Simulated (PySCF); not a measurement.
Isomers of C7H15NSi.

All values: PBE0/pcSseg-1 (PySCF) at GFN2-xTB geometries, gas phase, one conformer each.

(1) Rank by HOMO–LUMO gap, lowest first.
A. `[CH2:1]=[N:2][SiH2:3][C@H:4]([CH3:5])[CH2:6][C:7](=[CH2:8])[CH3:9]` with C1–N2–Si3–C4 123°, N2–Si3–C4–C5 180°, Si3–C4–C6–C7 -171°, C4–C6–C7–C8 -100°
B. `[CH2:1]=[C:2]([CH3:3])[Si@H:4](/[CH:5]=[CH:6]\[CH3:7])[NH:8][CH3:9]` with C1–C2–Si4–C5 -121°, C2–Si4–C5–C6 -81°, C2–Si4–N8–C9 175°
C. `[CH3:1][C:2]#[C:3][C@@:4]([CH3:5])([NH:6][CH3:7])[SiH2:8][CH3:9]` with C3–C4–N6–C7 -64°, C3–C4–Si8–C9 179°
D. `[CH3:1][CH2:2][CH2:3][NH:4][C@H:5]1[CH:6]=[CH:7][CH2:8][SiH2:9]1` with C1–C2–C3–N4 63°, C2–C3–N4–C5 178°, C3–N4–C5–C6 175°
E. `[CH3:1][Si@@H:2]([CH2:3][C:4]#[N:5])[C:6]([CH3:7])([CH3:8])[CH3:9]` with C1–Si2–C3–C4 69°
F. `[CH3:1][C:2]#[C:3][C@@H:4]([SiH2:5][CH3:6])[N:7]([CH3:8])[CH3:9]` with C3–C4–Si5–C6 170°, C3–C4–N7–C8 -56°

(2) Rank by the highest IAO charge on any atom, lowest value first.
A. `[CH3:1][C:2]#[C:3][C@@:4]([CH3:5])([NH:6][CH3:7])[SiH2:8][CH3:9]` with C3–C4–N6–C7 -64°, C3–C4–Si8–C9 179°
B. `[CH2:1]=[N:2][SiH2:3][C@H:4]([CH3:5])[CH2:6][C:7](=[CH2:8])[CH3:9]` with C1–N2–Si3–C4 123°, N2–Si3–C4–C5 180°, Si3–C4–C6–C7 -171°, C4–C6–C7–C8 -100°
C. `[CH3:1][Si@@H:2]([CH2:3][C:4]#[N:5])[C:6]([CH3:7])([CH3:8])[CH3:9]` with C1–Si2–C3–C4 69°
D. `[CH2:1]=[CH:2][CH2:3][SiH2:4][N:5]1[CH2:6][CH2:7][CH2:8][CH2:9]1` with C1–C2–C3–Si4 -105°, C2–C3–Si4–N5 -58°, C3–Si4–N5–C6 103°, Si4–N5–C6–C7 -168°, N5–C6–C7–C8 -29°, C6–C7–C8–C9 39°, C7–C8–C9–N5 -36°
E. `[CH3:1]/[C:2]([CH2:3][N:4]([CH3:5])[CH3:6])=[C:7]1\[CH2:8][SiH2:9]1` with C1–C2–C3–N4 61°, C2–C3–N4–C5 67°
F. `[CH3:1][CH2:2][CH2:3][NH:4][C@H:5]1[CH:6]=[CH:7][CH2:8][SiH2:9]1` with C1–C2–C3–N4 63°, C2–C3–N4–C5 178°, C3–N4–C5–C6 175°

(3) Rank by the lowest Hirshfeld charge on any atom, highest value first.
A. `[CH3:1][CH2:2][C@@H:3]1[CH2:4][C@:5]1([SiH3:6])/[CH:7]=[N:8]\[CH3:9]` with C1–C2–C3–C4 -87°, C4–C5–C7–N8 60°
B. `[CH2:1]=[C:2]([CH3:3])[Si@H:4](/[CH:5]=[CH:6]\[CH3:7])[NH:8][CH3:9]` with C1–C2–Si4–C5 -121°, C2–Si4–C5–C6 -81°, C2–Si4–N8–C9 175°
C. `[CH3:1][C:2]#[C:3][C@@:4]([CH3:5])([NH:6][CH3:7])[SiH2:8][CH3:9]` with C3–C4–N6–C7 -64°, C3–C4–Si8–C9 179°
D. `[CH2:1]=[CH:2][CH2:3][SiH2:4][N:5]1[CH2:6][CH2:7][CH2:8][CH2:9]1` with C1–C2–C3–Si4 -105°, C2–C3–Si4–N5 -58°, C3–Si4–N5–C6 103°, Si4–N5–C6–C7 -168°, N5–C6–C7–C8 -29°, C6–C7–C8–C9 39°, C7–C8–C9–N5 -36°
E. `[H]/[N:6]=[CH:5]/[C@H:4]([CH2:3][CH2:2][CH3:1])[C@@H:7]1[CH2:8][SiH2:9]1` with C1–C2–C3–C4 64°, C2–C3–C4–C5 61°, C3–C4–C5–N6 23°, C3–C4–C7–C8 -69°

Answers

(1) A (6.10 eV), B (6.24 eV), D (6.60 eV), F (7.11 eV), C (7.43 eV), E (8.76 eV).

(2) E (+0.628 e), F (+0.693 e), A (+0.776 e), B (+0.874 e), D (+0.891 e), C (+0.914 e).

(3) A (-0.160 e), D (-0.181 e), E (-0.197 e), C (-0.213 e), B (-0.236 e).

All values together:

```
                           SMILES  μ (D)  HOMO (eV)  LUMO (eV)  lowest IAO charge (e)  highest IAO charge (e)  lowest Hirshfeld charge (e)  highest Hirshfeld charge (e)
          CC#C[C@@](C)(NC)[SiH2]C   0.99      -6.38       1.05             -0.717 (C)             +0.776 (Si)                   -0.213 (C)                   +0.338 (Si)
[H]/N=C/[C@H](CCC)[C@@H]1C[SiH2]1   1.49      -6.77      -0.22             -0.525 (C)             +0.595 (Si)                   -0.197 (N)                   +0.282 (Si)
           C=C(C)[Si@H](/C=C\C)NC   1.14      -6.60      -0.36             -0.678 (N)             +0.998 (Si)                   -0.236 (N)                   +0.379 (Si)
           C[Si@@H](CC#N)C(C)(C)C   3.65      -8.02       0.74             -0.716 (C)             +0.914 (Si)                   -0.237 (N)                   +0.387 (Si)
         C=N[SiH2][C@H](C)CC(=C)C   1.75      -6.89      -0.79             -0.517 (N)             +0.874 (Si)                   -0.222 (N)                   +0.363 (Si)
                C=CC[SiH2]N1CCCC1   1.31      -5.94       0.39             -0.561 (C)             +0.891 (Si)                   -0.181 (N)                   +0.367 (Si)
            CCCN[C@H]1C=CC[SiH2]1   0.79      -6.05       0.55             -0.546 (C)             +0.693 (Si)                   -0.164 (C)                   +0.328 (Si)
          C/C(CN(C)C)=C1\C[SiH2]1   0.50      -6.16      -0.14             -0.532 (C)             +0.628 (Si)                   -0.172 (C)                   +0.299 (Si)
    CC[C@@H]1C[C@]1([SiH3])/C=N\C   1.98      -6.72      -0.06             -0.415 (C)             +0.614 (Si)                   -0.160 (N)                   +0.314 (Si)
         CC#C[C@@H]([SiH2]C)N(C)C   0.94      -6.19       0.92             -0.715 (C)             +0.772 (Si)                   -0.213 (C)                   +0.342 (Si)
```

Conformers: `[CH3:1][C:2]#[C:3][C@@:4]([CH3:5])([NH:6][CH3:7])[SiH2:8][CH3:9]` with C3–C4–N6–C7 -64°, C3–C4–Si8–C9 179°; `[H]/[N:6]=[CH:5]/[C@H:4]([CH2:3][CH2:2][CH3:1])[C@@H:7]1[CH2:8][SiH2:9]1` with C1–C2–C3–C4 64°, C2–C3–C4–C5 61°, C3–C4–C5–N6 23°, C3–C4–C7–C8 -69°; `[CH2:1]=[C:2]([CH3:3])[Si@H:4](/[CH:5]=[CH:6]\[CH3:7])[NH:8][CH3:9]` with C1–C2–Si4–C5 -121°, C2–Si4–C5–C6 -81°, C2–Si4–N8–C9 175°; `[CH3:1][Si@@H:2]([CH2:3][C:4]#[N:5])[C:6]([CH3:7])([CH3:8])[CH3:9]` with C1–Si2–C3–C4 69°; `[CH2:1]=[N:2][SiH2:3][C@H:4]([CH3:5])[CH2:6][C:7](=[CH2:8])[CH3:9]` with C1–N2–Si3–C4 123°, N2–Si3–C4–C5 180°, Si3–C4–C6–C7 -171°, C4–C6–C7–C8 -100°; `[CH2:1]=[CH:2][CH2:3][SiH2:4][N:5]1[CH2:6][CH2:7][CH2:8][CH2:9]1` with C1–C2–C3–Si4 -105°, C2–C3–Si4–N5 -58°, C3–Si4–N5–C6 103°, Si4–N5–C6–C7 -168°, N5–C6–C7–C8 -29°, C6–C7–C8–C9 39°, C7–C8–C9–N5 -36°; `[CH3:1][CH2:2][CH2:3][NH:4][C@H:5]1[CH:6]=[CH:7][CH2:8][SiH2:9]1` with C1–C2–C3–N4 63°, C2–C3–N4–C5 178°, C3–N4–C5–C6 175°; `[CH3:1]/[C:2]([CH2:3][N:4]([CH3:5])[CH3:6])=[C:7]1\[CH2:8][SiH2:9]1` with C1–C2–C3–N4 61°, C2–C3–N4–C5 67°; `[CH3:1][CH2:2][C@@H:3]1[CH2:4][C@:5]1([SiH3:6])/[CH:7]=[N:8]\[CH3:9]` with C1–C2–C3–C4 -87°, C4–C5–C7–N8 60°; `[CH3:1][C:2]#[C:3][C@@H:4]([SiH2:5][CH3:6])[N:7]([CH3:8])[CH3:9]` with C3–C4–Si5–C6 170°, C3–C4–N7–C8 -56°.

Run times: 10 timed runs behind this (PBE0/pcSseg-1 NMR shielding; inputs of 24 atoms) took 57 s to 3.2 min of wall time each (median 94 s), on one thread of various Arm Neoverse and Intel Xeon processors. The hosts were shared with other jobs.
